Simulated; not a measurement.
Results of a calculation; reference values are marked as such.
The curium ion Cm2+, 94 electrons, occupied as [Rn] 5f8. Level of theory: scalar-relativistic Kohn-Sham, Slater X-alpha with alpha = 0.69, spin-polarised, spherical densities, point nucleus; open shells are filled with parallel spins first (spin-orbit coupling, left out, can overturn this in heavy ions) (a radial shooting solver on a logarithmic mesh with Libxc functionals).

X-ray form factor f0, the Fourier transform of the density (f0(0) = 94):

| sin(theta)/lambda (1/angstrom) | f0 (electrons) |
|---|---|
| 0.05 | 92.998 |
| 0.1 | 90.208 |
| 0.15 | 86.164 |
| 0.2 | 81.493 |
| 0.25 | 76.717 |
| 0.3 | 72.165 |
| 0.4 | 64.226 |
| 0.5 | 57.771 |
| 0.6 | 52.398 |
| 0.8 | 43.835 |
| 1 | 37.352 |
| 1.25 | 31.116 |
| 1.5 | 26.107 |
| 2 | 18.863 |

Time and hardware: the calculation behind this took 0.44 s on one thread (processor not recorded).
